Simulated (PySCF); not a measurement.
# Orbital picture of FrSi

PBE0 at R = 3.336 Å; basis Fr cc-pVTZ-X2C, Si cc-pVTZ-DK; spin-free X2C with a Gaussian nucleus; PySCF 2.14. State: ⁴Σ⁻ (quartet), unpaired electrons σ ↑, π ↑↑. Only the outer orbitals are listed, counted within each symmetry.

```json
{"spin": "α", "orbital": "17σ", "occ.": "1", "ε (eV)": "-30.93", "on Fr (%)": "99", "main shells (%)": "99 Fr s"}
{"spin": "α", "orbital": "18σ", "occ.": "1", "ε (eV)": "-14.16", "on Fr (%)": "92", "main shells (%)": "92 Fr p"}
{"spin": "α", "orbital": "10π", "occ.": "1", "ε (eV)": "-14.05", "on Fr (%)": "100", "main shells (%)": "100 Fr p"}
{"spin": "α", "orbital": "10π", "occ.": "1", "ε (eV)": "-14.05", "on Fr (%)": "100", "main shells (%)": "100 Fr p"}
{"spin": "α", "orbital": "19σ", "occ.": "1", "ε (eV)": "-10.75", "on Fr (%)": "6", "main shells (%)": "94 Si s"}
{"spin": "α", "orbital": "20σ", "occ.": "1", "ε (eV)": "-3.94", "on Fr (%)": "22", "main shells (%)": "77 Si p, 15 Fr s"}
{"spin": "α", "orbital": "11π", "occ.": "1", "ε (eV)": "-3.80", "on Fr (%)": "11", "main shells (%)": "88 Si p"}
{"spin": "α", "orbital": "11π", "occ.": "1", "ε (eV)": "-3.80", "on Fr (%)": "11", "main shells (%)": "88 Si p"}
{"spin": "α", "orbital": "21σ", "occ.": "0", "ε (eV)": "-1.38", "on Fr (%)": "92", "main shells (%)": "78 Fr s, 12 Fr p"}
{"spin": "α", "orbital": "12π", "occ.": "0", "ε (eV)": "-0.32", "on Fr (%)": "100", "main shells (%)": "81 Fr p, 19 Fr d"}
{"spin": "α", "orbital": "12π", "occ.": "0", "ε (eV)": "-0.32", "on Fr (%)": "100", "main shells (%)": "81 Fr p, 19 Fr d"}
{"spin": "β", "orbital": "17σ", "occ.": "1", "ε (eV)": "-30.87", "on Fr (%)": "100", "main shells (%)": "100 Fr s"}
{"spin": "β", "orbital": "10π", "occ.": "1", "ε (eV)": "-13.99", "on Fr (%)": "100", "main shells (%)": "100 Fr p"}
{"spin": "β", "orbital": "10π", "occ.": "1", "ε (eV)": "-13.99", "on Fr (%)": "100", "main shells (%)": "100 Fr p"}
{"spin": "β", "orbital": "18σ", "occ.": "1", "ε (eV)": "-13.89", "on Fr (%)": "98", "main shells (%)": "98 Fr p"}
{"spin": "β", "orbital": "19σ", "occ.": "1", "ε (eV)": "-8.18", "on Fr (%)": "6", "main shells (%)": "94 Si s"}
{"spin": "β", "orbital": "20σ", "occ.": "0", "ε (eV)": "-1.41", "on Fr (%)": "89", "main shells (%)": "80 Fr s, 10 Si p, 8 Fr p"}
{"spin": "β", "orbital": "11π", "occ.": "0", "ε (eV)": "-0.42", "on Fr (%)": "39", "main shells (%)": "60 Si p, 27 Fr d, 12 Fr p"}
{"spin": "β", "orbital": "11π", "occ.": "0", "ε (eV)": "-0.42", "on Fr (%)": "39", "main shells (%)": "60 Si p, 27 Fr d, 12 Fr p"}
```

Which are the highest filled and the lowest empty level, where do they sit, and how wide is the gap?

Highest filled α 11π at -3.80 eV (in %: 88 Si p); lowest empty β 20σ at -1.41 eV (in %: 80 Fr s, 10 Si p, 8 Fr p); the gap at PBE0 is 2.39 eV.

```
bond order (Mayer)                               : 0.84
⟨S²⟩                                             : 3.751
charge on Fr (Mulliken, basis-dependent)         : 0.55
charge on Fr (Löwdin, basis-dependent)           : 0.14
dipole moment (positive dipole means Fr(−)Si(+)) : -9.66 D
polarisability along the bond                    : 193.8 bohr³
polarisability across the bond                   : 93.4 bohr³
```

These are scalar-relativistic numbers at best; spin–orbit coupling would shift them, the dissociation energy most. The state is the lowest determinant that a PBE0 search found; another state may lie lower at other levels.
